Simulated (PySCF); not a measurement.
Record of a relaxation.

Species: ethyldichloroborane, C2H5BCl2.
SMILES with atom numbers: `[CH3:1][CH2:2][B:3]([Cl:4])[Cl:5]` (hydrogens: H6, H7, H8 on C1; H9, H10 on C2)

Method: PBE0-D3(BJ)/def2-TZVP geometry optimisation, gas phase in PySCF; density fitting, grid level 2; the optimiser is geomeTRIC in internal coordinates, started from a GFN2-xTB structure with every atom displaced at random (about 0.01 Å). The frame can shift and turn from step to step; on so coarse a grid that alone can change the energy by a few meV, and forces under 0.02 eV/Å are noise.

Step 0: E = -27869.8900 eV, largest atomic force 1.409 eV/Å
```
atom  x, y, z in Å  |  force x, y, z in eV/Å
C1     -1.181    0.187   -0.283   -0.234   1.382  -0.146
C2     -0.006   -0.477    0.367    0.359   0.351   0.506
B3      1.399    0.148    0.014   -0.454  -0.688   0.502
Cl4     1.620    1.505   -1.021   -0.115   0.550  -0.437
Cl5     2.845   -0.546    0.687    0.323  -0.263   0.236
H6     -1.259    1.262    0.006    0.088  -0.657  -0.179
H7     -1.110    0.170   -1.370   -0.012  -0.046  -0.103
H8     -2.110   -0.273    0.002   -0.500  -0.312   0.112
H9     -0.141   -0.461    1.474    0.296  -0.045  -0.512
H10    -0.006   -1.534    0.103    0.250  -0.271   0.021
```

Step 1: E = -27869.9510 eV, largest atomic force 0.360 eV/Å
```
atom  x, y, z in Å  |  force x, y, z in eV/Å
C1     -1.190    0.209   -0.345   -0.013  -0.014   0.060
C2      0.002   -0.503    0.278   -0.145  -0.056   0.055
B3      1.392    0.183    0.181    0.105   0.135  -0.317
Cl4     1.639    1.646   -0.770   -0.009  -0.185   0.198
Cl5     2.793   -0.533    0.952   -0.054   0.051   0.020
H6     -1.336    1.187    0.115    0.010   0.077  -0.068
H7     -1.060    0.358   -1.420    0.003   0.017   0.061
H8     -2.110   -0.357   -0.188    0.016  -0.042  -0.051
H9     -0.193   -0.707    1.337    0.041   0.006   0.077
H10     0.120   -1.509   -0.149    0.045   0.011  -0.037
```

Step 2: E = -27869.9565 eV, largest atomic force 0.142 eV/Å
```
atom  x, y, z in Å  |  force x, y, z in eV/Å
C1     -1.195    0.208   -0.341   -0.005  -0.017   0.051
C2     -0.001   -0.505    0.276   -0.073  -0.011  -0.007
B3      1.392    0.177    0.157    0.039   0.137   0.004
Cl4     1.658    1.655   -0.749   -0.066  -0.095   0.029
Cl5     2.781   -0.529    0.956    0.040  -0.051   0.014
H6     -1.339    1.195    0.103    0.017   0.002  -0.020
H7     -1.066    0.349   -1.415    0.004   0.011  -0.017
H8     -2.114   -0.361   -0.184    0.006  -0.005  -0.024
H9     -0.177   -0.704    1.342    0.042   0.027  -0.011
H10     0.117   -1.511   -0.152   -0.004   0.003  -0.019
```

Step 3: E = -27869.9577 eV, largest atomic force 0.067 eV/Å
```
atom  x, y, z in Å  |  force x, y, z in eV/Å
C1     -1.192    0.210   -0.341    0.001  -0.010   0.028
C2     -0.002   -0.506    0.280   -0.011  -0.041   0.013
B3      1.392    0.174    0.162   -0.016   0.065   0.002
Cl4     1.633    1.650   -0.746    0.024  -0.002  -0.003
Cl5     2.788   -0.533    0.950   -0.001  -0.017  -0.008
H6     -1.334    1.200    0.098    0.004  -0.011   0.000
H7     -1.055    0.350   -1.414    0.004   0.003  -0.018
H8     -2.114   -0.357   -0.192    0.003   0.003  -0.004
H9     -0.173   -0.704    1.347    0.001   0.010  -0.011
H10     0.115   -1.511   -0.151   -0.009   0.000   0.002
```

Step 4: E = -27869.9580 eV, largest atomic force 0.024 eV/Å
```
atom  x, y, z in Å  |  force x, y, z in eV/Å
C1     -1.194    0.209   -0.341    0.002   0.001   0.001
C2     -0.003   -0.504    0.282    0.005  -0.009  -0.002
B3      1.390    0.179    0.164    0.001  -0.005  -0.024
Cl4     1.642    1.653   -0.745   -0.005   0.007   0.005
Cl5     2.786   -0.539    0.944    0.004  -0.007   0.009
H6     -1.337    1.198    0.098   -0.004   0.000   0.004
H7     -1.055    0.350   -1.414    0.001   0.001  -0.002
H8     -2.114   -0.360   -0.194   -0.001   0.002  -0.001
H9     -0.173   -0.702    1.348   -0.007   0.005   0.002
H10     0.115   -1.509   -0.150    0.004   0.005   0.007
```

Step 5: E = -27869.9580 eV, largest atomic force under 0.02 eV/Å
```
atom  x, y, z in Å  |  force x, y, z in eV/Å
C1     -1.194    0.209   -0.341    0.002   0.000  -0.005
C2     -0.003   -0.504    0.281    0.003  -0.003  -0.004
B3      1.391    0.179    0.163    0.000   0.000  -0.005
Cl4     1.641    1.654   -0.743   -0.003   0.001   0.004
Cl5     2.786   -0.541    0.943    0.002  -0.004   0.000
H6     -1.337    1.198    0.098   -0.002   0.000   0.003
H7     -1.055    0.349   -1.415    0.000   0.002   0.002
H8     -2.114   -0.359   -0.194   -0.001   0.000  -0.001
H9     -0.174   -0.700    1.348   -0.001   0.005   0.002
H10     0.115   -1.509   -0.149    0.001  -0.001   0.005
```

**Question.** Summarise the path.

**Answer.** The energy falls by 6.57 kJ/mol from step 0 to step 5; nine tenths of that is first reached at step 2. It falls at every step. The largest force goes from 1.409 to under 0.02 eV/Å. Among the bonds B3–Cl4 changes most, from 1.721 to 1.749 Å; the atoms move by 0.061 Å rms after alignment.

**Question.** Follow the three bonds and two angles with the largest change from start to end.

**Answer.** 
```
step  E above end (kJ/mol)  largest force (eV/Å)  B3–Cl4 (Å)  C1–H6 (Å)  C1–C2 (Å)  B3–C2–H10 (°)  C1–C2–B3 (°)
   0                  6.57                 1.409       1.721      1.116      1.498          109.3         115.2
   1                  0.67                 0.360       1.762      1.091      1.522          106.4         117.9
   2                  0.14                 0.142       1.754      1.092      1.522          106.0         117.8
   3                  0.03                 0.067       1.750      1.092      1.522          105.9         117.7
   4                  0.01                 0.024       1.749      1.092      1.521          106.0         117.6
   5                  0.00            under 0.02       1.749      1.092      1.521          105.9         117.6
```

What follows is the cost of the whole optimisation. Time: 3.2 min wall, 6.0 min CPU; peak memory 0.92 GiB. Hardware: AMD EPYC, 2 threads, shared host.
